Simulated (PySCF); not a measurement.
PySCF input for In(H)(Me)2(SH2) (C2H9InS), SMILES S.[CH3][InH][CH3] (of its parts, which are bonded in the computed structure), neutral, multiplicity 1, IEF-PCM-M06-2X/def2-SVP. The structure is a stationary point at PBE0-D3(BJ)/def2-SVP. The structure was generated by enumeration; whether it is a known compound was not checked. The def2 effective core potentials stand for the cores of In; spin–orbit coupling is left out.

```python
import numpy as np
from pyscf import gto, scf, dft
from pyscf.solvent import pcm

mol = gto.M(
    atom='''
    In   -0.08353970   -0.40255726   -0.46229849
    H    -1.21040832   -1.69459552   -0.12757742
    C     2.03934031   -0.72648353   -0.07462974
    H     2.19968308   -1.33069434    0.83144319
    H     2.57476469    0.22942220    0.03547079
    H     2.49695100   -1.26745390   -0.91825538
    C    -0.69733714    1.31254163   -1.65184507
    H    -1.71297429    1.63785681   -1.38192435
    H    -0.70320637    1.04494719   -2.72029958
    H    -0.00534173    2.15803714   -1.52055299
    S    -0.51532320    0.87907731    2.11646192
    H    -0.02411879   -0.15863013    2.82786873
    H     0.67124851    1.52483039    2.12191087
    ''',
    basis='def2-SVP',
    ecp={'In': 'def2-svp'},
    charge=0,
    spin=0,
    max_memory=1600,
    verbose=3,
)
mf = dft.RKS(mol, xc='m06-2x').density_fit(auxbasis='def2-universal-jkfit')
mf.grids.level = 4
mf.conv_tol = 1e-9
mf.max_cycle = 100
mf.kernel()
res = {}
for name, eps in {'water': 78.355, 'methanol': 32.613, 'chlorobenzene': 5.6968}.items():
    s = mf.PCM()
    s.with_solvent.method, s.with_solvent.eps, s.with_solvent.lebedev_order = 'IEF-PCM', eps, 29
    s.kernel(mf.make_rdm1())
    res[name] = (s.e_tot, eps, s.dip_moment(), s.mo_energy, s.converged)
    print(f'{name}: electrostatic solvation free energy {(s.e_tot - mf.e_tot) * 627.509474:.3f} kcal/mol')
```

Output:

```
converged SCF energy = -669.596417309374

WARN: PCM is an experimental feature. It is still in testing.
Features and APIs may be changed in the future.

converged SCF energy = -669.606823988785
Dipole moment(X, Y, Z, Debye):  1.62360,  1.35385,  2.91231
water: electrostatic solvation free energy -6.530 kcal/mol

WARN: PCM is an experimental feature. It is still in testing.
Features and APIs may be changed in the future.

converged SCF energy = -669.606514858358
Dipole moment(X, Y, Z, Debye):  1.59969,  1.34263,  2.89760
methanol: electrostatic solvation free energy -6.336 kcal/mol

WARN: PCM is an experimental feature. It is still in testing.
Features and APIs may be changed in the future.

converged SCF energy = -669.604280279476
Dipole moment(X, Y, Z, Debye):  1.44156,  1.26642,  2.79094
chlorobenzene: electrostatic solvation free energy -4.934 kcal/mol
```

Self-consistency was reached.
